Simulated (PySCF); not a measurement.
Constitutional and geometric isomers with formula CH7B3. All species are isolated molecules in the gas phase. One relaxed conformer stands for each flexible species; it need not be the lowest. Strings in code marks are SMILES.

Calculation: PBE-D3(BJ)/def2-TZVP // B3LYP-D3(BJ)/def2-TZVP in PySCF. Delta-SCF ions had no search for a lower state. 

```tsv
species	LUMO (eV)	vertical ionisation energy (Delta-SCF) (eV)
`BCBB`	-2.89	(withheld)
`B(C)BB`	-2.54	9.70
`C(B)(B)B`	-2.82	–
`BB(B)C`	-3.05	9.48
```

Question: Complete the blanks.

Answer: 
- `BCBB`, vertical ionisation energy (Delta-SCF) (eV): 9.97
